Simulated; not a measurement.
Tuning the range parameter of LC-ωPBE so that −HOMO meets the ionisation energy; basis def2-SVP. System: dibenziodolium mesylate (C13H11IO3S). Total charge 0; singlet. Geometry: PBE-D4/def2-SVP. The ionised state is a doublet.

Geometry of the singlet:

```tsv
atom	x (Å)	y (Å)	z (Å)
C1	2.095	-3.590	3.430
S2	1.829	-2.718	1.870
O3	1.740	-3.752	0.805
O4	0.414	-2.062	2.115
O5	2.876	-1.671	1.750
H6	3.066	-4.112	3.346
H7	2.119	-2.846	4.247
H8	1.272	-4.313	3.569
C9	-0.658	-2.168	-2.167
C10	-1.091	-1.167	-3.053
C11	-1.149	0.170	-2.645
C12	-0.778	0.539	-1.332
C13	-0.363	-0.509	-0.483
C14	-0.285	-1.848	-0.850
I15	0.170	0.191	1.469
C16	-0.353	2.065	0.536
C17	-0.297	3.313	1.164
C18	-0.679	4.450	0.434
C19	-1.108	4.322	-0.899
C20	-1.158	3.066	-1.515
C21	-0.778	1.908	-0.801
H22	-0.599	-3.216	-2.494
H23	-1.381	-1.432	-4.081
H24	-1.481	0.947	-3.350
H25	0.080	-2.623	-0.158
H26	0.039	3.413	2.208
H27	-0.641	5.442	0.910
H28	-1.405	5.217	-1.466
H29	-1.494	2.983	-2.559
```

In the def2 sets I takes a core potential; there is no spin–orbit coupling.

```csv
ω (1/bohr),HOMO (eV),LUMO (eV),vertical IE (eV),HOMO + IE (eV)
0.1,-6.84,-1.23,8.00,1.16
0.15,-7.46,-0.75,8.24,0.78
0.2,-8.00,-0.44,8.50,0.50
0.3,-8.90,-0.09,8.78,-0.12
```

Problem. Where does the tuning condition hold?

Solution. Near ω = 0.28 bohr⁻¹, by linear interpolation.

Timing: 8 timed runs behind this (inputs of 29 atoms) took 6 to 19 s of wall time each (median 9.8 s), on one NVIDIA H100 GPU, with 2 threads of AMD EPYC 7R13. Launch command: `dft run in.yaml --threads 2 --pin off --events-out ev --progress --plain --max-ram 20480MiB --backend cuda --devices 0, --max-vram 18GiB`. The hosts and some GPUs were shared with other jobs. The program was a development build.
